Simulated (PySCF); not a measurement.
C4H5NSi, SMILES N#CC1=CC[SiH2]1.

Geometry: B3LYP-D3(BJ)/def2-SVP. This is a generated structure with no PubChem entry under its InChIKey; it may be hypothetical.

Two levels are set side by side: PBE/def2-TZVP (PySCF) and HF/def2-TZVP (PySCF). Same geometry, gas phase. Differences are taken from unrounded values.

```
quantity                       PBE
---------------------------  -----
orbital gap (eV)              4.35
highest occupied level (eV)  -6.99
lowest empty level (eV)      -2.64
dipole moment (D)             4.70
mean polarisability (bohr³)   78.1
```

### Question
These are the PBE values. What does HF give? (Estimate from the structure and the level; the computed values follow.)

### Answer

| quantity | HF | PBE minus HF |
|---|---|---|
| orbital gap (eV) | 12.55 | -8.20 |
| highest occupied level (eV) | -10.37 | 3.38 |
| lowest empty level (eV) | 2.18 | -4.82 |
| dipole moment (D) | 5.16 | -0.46 |
| mean polarisability (bohr³) | 71.7 | 6.5 |

PBE's occupied levels lie high since its potential decays too fast outside the molecule; exact exchange lowers them and widens the gap. Loosely held outer electrons make PBE densities more polarisable. Differences between two approximate levels are no errors against the true value.

Rough cost on one machine, each run with all the roots and properties that it gave: HF against PBE about 1/3.
